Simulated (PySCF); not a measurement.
A GIAO shielding run with PySCF (density fitting, non-relativistic, gas phase) on SMILES [C@@H](CC#C)(CC)N[SiH3], C6H13NSi:

```
$ OMP_NUM_THREADS=1 python probes_run.py task.json out

{"job": {"kind": "nmr", "xc": "PBE0", "basis": "pcSseg-1"}, "charge": 0, "multiplicity": 1}
C      2.959220     0.510166     1.951941
C      1.964050     0.869570     1.392421
C      0.754378     1.276186     0.711931
C      0.010344     0.073527     0.091044
C      0.853847    -0.572526    -1.012786
C      0.232298    -1.873180    -1.503639
N     -1.277343     0.464159    -0.425223
Si    -2.723724     0.526132     0.494318
H      3.833953     0.206082     2.444448
H      0.088217     1.768922     1.426029
H      1.006463     1.993499    -0.075875
H     -0.167903    -0.663906     0.880777
H      1.857044    -0.759713    -0.624448
H      0.941554     0.129346    -1.847133
H      0.800934    -2.278963    -2.336771
H      0.217310    -2.609588    -0.703748
H     -0.790793    -1.699539    -1.827731
H     -1.185458     1.081055    -1.219039
H     -2.778069     1.584147     1.519575
H     -3.769523     0.761770    -0.498655
H     -2.835720    -0.770204     1.162093
```

Hardware: 1 thread of an Arm Neoverse N1, shared host. The job also computes population analyses, field gradients.

Problem. How large is the calculation?

Solution. 70 electrons, 208 basis functions and 1093 auxiliary functions.

Problem. How long does it take, and how much memory does it need?

Solution. 73 s of wall time, with 14 SCF cycles and 5 response iterations; peak memory 0.93 GiB. Times on a shared host scatter by some tens of per cent.
